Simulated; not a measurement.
# Which isomer of F2H3SiSn gives these data?

These gas-phase data were calculated for one isomer of F2H3SiSn at PBE0-D3(BJ)/def2-SVP (harmonic, unscaled wavenumbers; equilibrium rotational constants with average atomic masses):

| Quantity | Value |
| --- | --- |
| rotational constants | 6.225, 1.316, 1.149 GHz |
| all wavenumbers above 1500 cm⁻¹ | 2249, 1903, 1879 |

Candidates:

(1) `F[SiH](F)[SnH2]`, a doublet
(2) `F[Si](F)[SnH3]`, a doublet
(3) `F[SiH2][SnH][F]`, a doublet

Which candidate do the data belong to?

Candidate (1). The band at 2249 cm⁻¹ lies where the Si–H stretch is expected; (2) has no mode between 2000 and 2380 cm⁻¹. 1 mode lies between 2000 and 2380 cm⁻¹, one for each Si–H bond, while (3) has 2.

The same quantities for all candidates:

```
     rotational constants (GHz)  wavenumbers above 1500 cm⁻¹  E above the lowest, PBE0-D3(BJ)/def2-SVP (kcal/mol)
(1)         6.225, 1.316, 1.149             2249, 1903, 1879                                                  0.0
(2)         6.269, 1.282, 1.128             1947, 1942, 1920                                                 15.8
(3)         6.797, 1.411, 1.199             2260, 2229, 1819                                                 20.9
```

Harmonic stretches to hydrogen usually lie a few per cent above observed fundamentals. Each candidate is one conformer. Open shells are spin-unrestricted. Atoms past krypton carry core potentials. Programs: an electronic-structure code.

Time and hardware: 6 timed runs behind this (inputs of 7 atoms) took 21 to 52 s of wall time each (median 41 s), on 2 threads of Intel Xeon 6975P-C (Granite Rapids). Launch command: `dft run input.yaml --threads 2 --pin off --max-ram 4350MiB --events-out events.jsonl --progress --plain --runs-dir runs`. The hosts were shared, so the times are rough. The program was a development build.
